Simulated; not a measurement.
Values are calculated unless marked as measured or tabulated.
Np+, 92 electrons, occupied as [Rn] 5f4 6d1 7s1. Level of theory: scalar-relativistic Kohn-Sham, r2SCAN, spin-unpolarised, spherical densities, finite nucleus; meta-GGA in the generalised Kohn-Sham scheme; Fermi nuclear charge, rms radius 5.7436 fm (a radial shooting solver on a logarithmic mesh with Libxc functionals).

Local quantities along the radius. ELF = 1/(1 + alpha^2) is the electron localisation function; alpha = (tau - tau_W)/tau_unif compares the Pauli kinetic energy density with that of the uniform gas. tau is taken from the large components.

```
   r/bohr * ELF (the largest magnitude, 1, reaches the edge; | marks zero)
 0.001036 |                                                      *
 0.001427 |                                                      *
 0.001981 |                                                      *
  0.00275 |                                                      *
 0.003817 |                                                      *
 0.005299 |                                                     *
 0.007356 |                                                    *
  0.01013 |                                             *
  0.01406 |                           *
  0.01952 |                 *
   0.0271 |                            *
  0.03762 |                                        *
  0.05222 |                                 *
  0.07191 |                  *
  0.09983 |                               *
   0.1386 |                                    *
   0.1924 |                *
   0.2671 |                                 *
   0.3707 |                                   *
   0.5105 |                *
   0.7087 |                                  *
   0.9839 |                        *
    1.366 |                       *
    1.896 |                              *
    2.611 |            *
    3.625 |      *
    5.032 |         *
    6.985 | *
    9.696 *
```

On this mesh the ELF has minima near r = 0.020, 0.072, 0.19, 0.51, 1.2 bohr, which separate the shells, and maxima near 0.038 (0.74), 0.12 (0.70), 0.31 (0.72), 0.71 (0.63), 1.9 (0.56), 5.0 (0.18).

Run time: the run behind this took 0.22 s on one thread (processor not recorded).
